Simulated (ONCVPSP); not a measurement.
**Varying the ONCV potential for uranium (U)**

Base potential:

uranium, optimised norm-conserving Vanderbilt (ONCV), made with ONCVPSP 4.0.1 (PBE, scalar-relativistic). Core [Xe] 4f14 5d10, reference 5f3 6s2 6p6 (charge +3). Waves: 6s: rc 2.30 bohr, ncon 4, nbas 8, qcut 5.3 1/bohr, 2 projectors, debl 2.1 Ha; 6p: rc 2.00 bohr, ncon 4, nbas 7, qcut 3.9 1/bohr, 2 projectors, debl 0.6 Ha; d scattering state at 0.07 Ha: rc 1.80 bohr, ncon 3, nbas 8, qcut 6 1/bohr, 2 projectors, debl 3 Ha; 5f: rc 2.00 bohr, ncon 3, nbas 7, qcut 7 1/bohr, 2 projectors, debl 3.3 Ha. Local part: polynomial inside 1.70 bohr (lpopt 3, dvloc0 -1 Ha). Core correction: none.

In the s channel the program set the typed energies aside and used -2.590, 0.050 Ha. In the p channel the program set the typed energies aside and used -1.672, 0.250 Ha. In the d channel the program set the typed energies aside and used 0.050, 3.050 Ha.

All-electron outer shells of the reference configuration (PBE, scalar-relativistic, ld1.x):

| shell | level (eV) | outermost node (bohr) | outermost maximum (bohr) |
| --- | --- | --- | --- |
| 6p | -45.51 | 0.89 | 1.61 |
| 5f | -25.72 | 0.44 | 1.05 |

Cutoffs, loose and tight: the cutoffs (Ha) at which the residual kinetic energy of the hardest occupied pseudo-wave falls to 1 and 0.1 mHa per electron. They do not see the model core or the augmentation charge, which bear on the density cutoff. Test errors are all-electron minus pseudo excitation energies from the reference, over the configurations 5f3 6s2 6p6 6d1 7s2; 5f3 6s2 6p6 6d1 7s1; 5f3 6s2 6p6 6d1; 5f3 6s2 6p6 6d1 7p1. A dash means not determined; rows that change the core or the reference have their own tests. The largest error is taken over the tests solved by every variant that gives reliable tests at all: 5f3 6s2 6p6 6d1; 5f3 6s2 6p6 6d1 7p1; 5f3 6s2 6p6 6d1 7s1.

A true bound ghost makes a file unfit for plane-wave use even where its test errors are small: the radial tests pick states by their node count and pass the ghost by.

| change | outcome | cutoff, loose | cutoff, tight | bound ghosts | GHOST(+) flags above zero | largest test error (meV) |
| --- | --- | --- | --- | --- | --- | --- |
| base | generated, projector energies reset by the program | 30 Ha | 44 Ha | none | s | +70 |
| fully relativistic | generated, projector energies reset by the program | 29 Ha | 45 Ha | none | s, p3/2 | +41 |
| all radii scaled by about 0.90 (s 2.06, p 1.80, d 1.62, f 1.80 bohr); local potential polynomial inside 1.52 bohr (lpopt 3, dvloc0 -1 Ha) | generated, projector energies reset by the program | 38 Ha | 90 Ha | none | s, d | +81 |
| p: nproj 3 | generated, projector energies reset by the program | 30 Ha | 44 Ha | none | s, p | +70 |
| local potential polynomial inside 1.70 bohr (lpopt 3, dvloc0 -2.5 Ha) | generated, projector energies reset by the program | 30 Ha | 44 Ha | none | s, p, d | +72 |
| f: rc 1.8, qcut 7.8, nproj 0; local potential the f channel | generated, projector energies reset by the program | 30 Ha | 39 Ha | p | s, p, d | +67 |
| s: qcut 5.6 | generated, projector energies reset by the program | 30 Ha | 44 Ha | none | s | +69 |

Time and hardware: 7 timed runs behind this took 5.7 to 10 s of wall time each (median 6.2 s), on one thread (processor not recorded).
